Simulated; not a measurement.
Reaction (redistribution): `NC[SiH](Cl)I` + `C[O][SnH3]` → `CO[SiH](Cl)I` + `N[CH2][SnH3]`

Program: an electronic-structure code. Geometries: PBE0-D4/def2-TZVP. ΔE: electronic, gas phase. CCSD(T)/CBS is the MP2 limit (def2-TZVPP, def2-QZVPP) plus CCSD(T) − MP2 in def2-TZVPP, frozen cores. Functionals use def2-TZVPP. HSE06 is defined as in plane-wave codes. def2 core potentials past Kr. For I, Sn outer-core shells are correlated without core-valence functions, which leaves a few kJ/mol of doubt a bond. One conformer a species, not always the lowest.

**Question.** Is it downhill or uphill in electronic energy at CCSD(T)/CBS, and by how much? (Best estimate.)

**Answer.** The calculation gave: Downhill: ΔE = -0.66 eV.

**Question.** What do these levels give: PBE-D4, BLYP-D4, PBE, HSE06, CCSD(T)/def2-SVP, MP2/def2-TZVPP? (An estimate is asked.)

**Answer.** Computed: PBE-D4 -0.58, BLYP-D4 -0.61, PBE -0.59, HSE06 -0.64, CCSD(T)/def2-SVP -0.57, MP2/def2-TZVPP -0.71 eV.

**Question.** What do rigid-rotor, harmonic-oscillator terms from PBE0-D4/def2-TZVP frequencies (298.15 K, 1 bar) make of the CCSD(T)/CBS value? (Estimate.)

**Answer.** Computed: ΔZPE = +0.02 eV, ΔH = -0.64 eV, ΔS = 1 J/(mol·K), ΔG = -0.65 eV.

Largest T1 diagnostic among the species: 0.013.

From r2SCAN to r2SCAN0 (25 % exact exchange), in def2-TZVPP and without D4, ΔE moves by −0.04 eV. Leaving LDA and LC-ωPBE aside and taking each functional with its dispersion term where it has one, the values, not all of them listed here, spread over 0.12 eV, from BHLYP-D4 to revPBE-D4. LDA lies −0.08 eV from PBE without D4. At CCSD(T), def2-SVP lies +0.09 eV from the extrapolated value and def2-TZVPP −0.03 eV.

Wall times of runs on species here (9 to 10 atoms): BLYP-D4/def2-TZVPP single point (4 runs), 1.9 to 3.9 s each; PBE-D4/def2-TZVPP single point (4 runs), 2.3 to 4.7 s each; PBE0-D4/def2-TZVPP single point (4 runs), 2.5 to 7 s each; CCSD(T)/def2-SVP single point (4 runs), 3.6 to 14 s each; PBE0-D4/def2-TZVP relaxation (4 runs), 19 to 96 s each; CCSD(T)/def2-TZVPP single point (4 runs), 66 s to 8 min each. They ran on 2 to 4 threads of Arm Neoverse V2 (where recorded). Some hosts were shared, so the times are rough. The program was a development build.
